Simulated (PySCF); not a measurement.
# Deuteron quadrupole couplings in `C[n+]1csc(OC=O)c1`

Compound: C5H6NO2S (charge +1).
Cartesian coordinates in Å at the GFN2-xTB level; atoms count from 1:
```xyz
15
C5H6NO2S angstrom
C     -2.1928    0.5668   -0.7841
N     -1.1178   -0.1620   -0.1594
C     -1.2749   -1.2536    0.5618
S      0.1742   -1.8847    1.1688
C      1.0393   -0.5859    0.3929
O      2.3731   -0.5553    0.5349
C      3.1288    0.4226   -0.0484
O      2.6977    1.3033   -0.7106
C      0.1799    0.2376   -0.2727
H     -2.0289    0.6195   -1.8612
H     -3.1432    0.0755   -0.5893
H     -2.2291    1.5847   -0.3932
H     -2.2335   -1.7034    0.7500
H      4.1742    0.2283    0.2138
H      0.4485    1.1146   -0.8368
```

Level: PBE0/pcSseg-1 (PySCF, non-relativistic); Q(2H) = 0.00286 b; rigid geometry, the same for H and D, with no vibrational averaging.

**Question.** Rank these positions by the coupling χzz of a deuteron there, largest first.
A. H12 (methyl hydrogen)
B. H14 (formyl hydrogen)
C. H15 (aromatic hydrogen)
D. H11 (methyl hydrogen)

**Answer.** C (212 kHz), D (201 kHz), A (196 kHz), B (187 kHz).

**Question.** Tabulate Vzz, the asymmetry η and χzz = 234.96 MHz × Q × Vzz for every hydrogen position.

**Answer.** 
```tsv
atom	bonded to	bond length (Å)	Vzz (au)	η	χzz (kHz)
H10	C1	1.091	0.2916	0.09	196
H11	C1	1.087	0.2986	0.11	201
H12	C1	1.091	0.2913	0.09	196
H13	C3	1.075	0.3205	0.11	215
H14	C7	1.095	0.2787	0.05	187
H15	C9	1.077	0.3155	0.10	212
```

**Question.** How does χzz go with the bond length over the 6 C–H bonds?

**Answer.** A straight-line fit has a slope of -13.0 kHz for each 0.01 Å, with a correlation coefficient of -0.99, over lengths from 1.075 to 1.095 Å. The longer bonds have the smaller couplings here.

Isolated species at its GFN2-xTB geometry (one conformer only). GFN2-xTB bond lengths can be off by several hundredths of an ångström, more for odd bonds, and the gradients follow them. The small basis limits the accuracy of the gradients.

These values come from a run that also computed NMR shieldings. On Arm Neoverse V1, one thread, shared host, this took 28 s of wall time and 0.92 GiB of memory at its peak.
